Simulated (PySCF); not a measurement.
Several orderings of computed values.

Species are written as SMILES; each is one conformer at its optimised geometry, gas phase, non-relativistic unless stated. Electronic properties by PySCF.

Dipoles, sizes and rotational constants follow the conformer. The torsions of the flexible species, by atom-mapped SMILES:
- `[CH3:1]/[CH:2]=[CH:3]/[CH2:4][S:5](=[O:6])(=[O:7])[OH:8]`: C2–C3–C4–S5 -103°, C3–C4–S5–O6 72°, H–O8–S5–C4 -125°
- `[CH3:1][S:2][C:3]1=[CH:4][Si@@H:5]([NH2:6])[Si@@H:7]1[CH3:8]`: C1–S2–C3–C4 179°, H–N6–Si5–C4 -87°, H–N6–Si5–C4 50°
- `[OH:1][CH2:2][CH2:3][OH:4]`: O1–C2–C3–O4 63°, H–O1–C2–C3 -179°, H–O4–C3–C2 -52°
- `[CH3:1][N:2]([SiH2:3][PH2:4])[C:5]([CH3:6])([CH3:7])[CH3:8]`: C1–N2–Si3–P4 -2°, C1–N2–C5–C6 42°, H–P4–Si3–N2 -173°, H–P4–Si3–N2 -80°
- `[CH3:1][CH2:2][NH:3][C:4](=[O:5])[C@@H:6]1[CH2:7][CH2:8][SiH2:9]1`: C1–C2–N3–C4 110°, C2–N3–C4–O5 8°, N3–C4–C6–C7 -162°
- `[CH3:1][NH:2][C:3](=[O:4])/[CH:5]=[CH:6]/[SiH:7]([CH3:8])[CH3:9]`: C1–N2–C3–O4 -2°, N2–C3–C5–C6 -175°, C5–C6–Si7–C8 135°
- `[CH3:1][C:2](=[O:3])[c:4]1[cH:5][n:6][n:7]([CH3:8])[c:9]1[CH3:10]`: C1–C2–C4–C5 1°
- `[CH:1]#[C:2][Si@@H:3]([CH2:4][CH3:5])[S:6][SiH2:7][NH2:8]`: C2–Si3–C4–C5 -60°, C2–Si3–S6–Si7 59°, Si3–S6–Si7–N8 62°, H–N8–Si7–S6 -177°, H–N8–Si7–S6 44°
- `[CH2:1]=[C:2]([c:3]1[cH:4][cH:5][cH:6][cH:7][cH:8]1)[S@@:9]([CH3:10])=[O:11]`: C1–C2–C3–C4 34°, C1–C2–S9–C10 -109°
- `[CH3:1][O:2][C:3]([CH3:4])=[O+:5]`: C1–O2–C3–C4 164°

The conformers of `C[C@@H]1CCOS1(=O)=O` and `C[C@@H]1C(=O)NC[C@H]1F` aren't listed.

(1) Rank by HOMO–LUMO gap, highest first (PBE0/pcSseg-1 at GFN2-xTB geometries).
A. `CSC1=C[Si@H]([Si@@H]1C)N` (C4H11NSSi2)
B. `CN([SiH2]P)C(C)(C)C` (C5H16NPSi)
C. `C/C=C/CS(=O)(=O)O` (C4H8O3S)
D. `[C@H]1(C)[C@H](F)CNC1=O` (C5H8FNO)
E. `CNC(=O)/C=C/[SiH](C)C` (C6H13NOSi)
F. `[SiH2]1CC[C@H]1C(=O)NCC` (C6H13NOSi)
G. `OCCO` (C2H6O2)
H. `C[C@@H]1CCOS1(=O)=O` (C4H8O3S)

(2) Rank by dipole moment, highest first (PBE0/pcSseg-1 at GFN2-xTB geometries).
A. `C/C=C/CS(=O)(=O)O`
B. `C#C[Si@@H](CC)S[SiH2]N`
C. `CNC(=O)/C=C/[SiH](C)C`
D. `CC(=O)c1cnn(C)c1C`
E. `CSC1=C[Si@@H](N)[Si@@H]1C`

(3) By how much do the two ends of that ranking differ?

(4) Rank by smallest rotational constant, highest first (GFN2-xTB).
A. `COC(C)=[O+]` ([C3H6O2]+) [radical]
B. `C(=C\[SiH](C)C)/C(NC)=O` (C6H13NOSi)
C. `CSC1=C[Si@@H](N)[Si@@H]1C` (C4H11NSSi2)
D. `OCCO` (C2H6O2)
E. `CN([SiH2]P)C(C)(C)C` (C5H16NPSi)
F. `C=C(C1=CC=CC=C1)[S@@](C)=O` (C9H10OS)
G. `C/C=C/CS(=O)(=O)O` (C4H8O3S)

(5) Rank by HOMO energy, lowest first (PBE0/pcSseg-1 at GFN2-xTB geometries).
A. `C[C@@H]1CCOS1(=O)=O`
B. `OS(=O)(C/C=C/C)=O`
C. `C=C(c1ccccc1)[S@@](C)=O`
D. `CSC1=C[Si@@H](N)[Si@@H]1C`
E. `CC(=O)c1cnn(C)c1C`
F. `C[C@@H]1C(=O)NC[C@H]1F`

(6) Give the two extremes of that set in hartree.

Answers

(1) H (9.53 eV), G (8.81 eV), D (7.99 eV), C (7.36 eV), F (7.12 eV), B (6.97 eV), E (6.16 eV), A (5.80 eV).

(2) C (3.62 D), A (3.47 D), D (2.55 D), B (1.78 D), E (1.16 D).

(3) By 2.46 D, between `CNC(=O)/C=C/[SiH](C)C` and `CSC1=C[Si@@H](N)[Si@@H]1C`.

(4) D (4.585 GHz), A (3.072 GHz), G (0.923 GHz), E (0.706 GHz), C (0.609 GHz), F (0.548 GHz), B (0.462 GHz).

(5) A (-8.62 eV), B (-7.66 eV), F (-7.28 eV), E (-7.10 eV), C (-6.76 eV), D (-6.13 eV).

(6) `C[C@@H]1CCOS1(=O)=O`: -0.317 Eh; `CSC1=C[Si@@H](N)[Si@@H]1C`: -0.225 Eh.

Timing: 12 timed runs behind this (inputs of 10 to 24 atoms) took 3.9 s to 2.7 min of wall time each (median 50 s), on one thread of various AMD EPYC, Arm Neoverse and Intel Xeon processors (where recorded). Some hosts were shared, so the times are rough.
